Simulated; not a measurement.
Consider the formal exchange of groups at the Si–S bond: `[SiH3]S[SiH2]S` + `[CH3][GaH2]` → `[CH3][GaH][SiH2]S` + `[SiH3]S`.

Computed with an electronic-structure code on PBE0-D4/def2-TZVP structures; ΔE is electronic, products minus reactants. CCSD(T)/CBS adds triple-zeta CCSD(T) − MP2 to the extrapolated MP2 energy (def2 sets, frozen cores). DFT in def2-TZVPP. B3LYP here is the variant with VWN-RPA as its local correlation; programs differ in this. For Ga outer-core shells are correlated without core-valence functions, which leaves a few kJ/mol of doubt a bond. Scalar relativity is left out up to krypton. One conformer a species, not always the lowest. Close contacts that the SMILES don't draw, and that count in the energies: S···Ga 2.84 Å in `[CH3][GaH][SiH2]S`.

```
             level  ΔE (kJ/mol)  difference from CCSD(T)/CBS
            PBE-D4         38.4                        -12.5
         r2SCAN-D4         46.3                         -4.6
           PBE0-D4         46.0                         -4.9
          B3LYP-D4         50.4                         -0.5
           ωB97X-V         55.5                          4.6
           ωB97M-V         55.0                          4.1
            B2PLYP         50.8                         -0.1
               PBE         35.7                        -15.2
            r2SCAN         45.6                         -5.3
              PBE0         43.6                         -7.3
             B3LYP         46.0                         -4.9
     HF/def2-TZVPP         68.7                         17.8
    MP2/def2-TZVPP         56.7                          5.8
SCS-MP2/def2-TZVPP         57.0                          6.1
   CCSD/def2-TZVPP         49.9                         -1.0
CCSD(T)/def2-TZVPP         47.7                         -3.2
     HF/def2-QZVPP         70.6                         19.7
    MP2/def2-QZVPP         59.2                          8.3
SCS-MP2/def2-QZVPP         60.1                          9.2
      HF/CBS(def2)         70.8                         19.9
     MP2/CBS(def2)         59.9                          9.0
    CCSD/CBS(def2)         53.1                          2.2
       CCSD(T)/CBS         50.9                            0
```

Largest T1 diagnostic among the species: 0.013.

From PBE to PBE0 (25 % exact exchange), in def2-TZVPP and without D4, ΔE moves by +7.9 kJ/mol. In def2-TZVPP, CCSD(T) changes the Hartree–Fock value by −21.0 kJ/mol (the triples alone add −2.2 kJ/mol) and MP2 changes it by −12.0 kJ/mol.

CCSD(T)/CBS has its own doubt, a few kJ/mol and more with outer-core shells, so smaller differences from it don't rank the levels.

Wall times of runs on species here (6 to 11 atoms): PBE-D4/def2-TZVPP single point (4 runs), 1.5 to 2.4 s each on 2 to 4 threads; B3LYP-D4/def2-TZVPP single point (4 runs), 2.2 to 4.9 s each on 2 to 4 threads; wB97X-V/def2-TZVPP single point (4 runs), 4.5 to 8 s each on 2 to 4 threads; wB97M-V/def2-TZVPP single point (4 runs), 6.5 to 12 s each on 2 to 4 threads; PBE0-D4/def2-TZVP relaxation (4 runs), 7.5 to 48 s each on 2 to 4 threads; PBE0-D4/def2-TZVP vibrational analysis (2 runs), 28 to 51 s each on 2 threads. They ran on Arm Neoverse V2 or Intel Xeon Platinum 8559C (where recorded). Some hosts were shared with other jobs. The program was a development build.
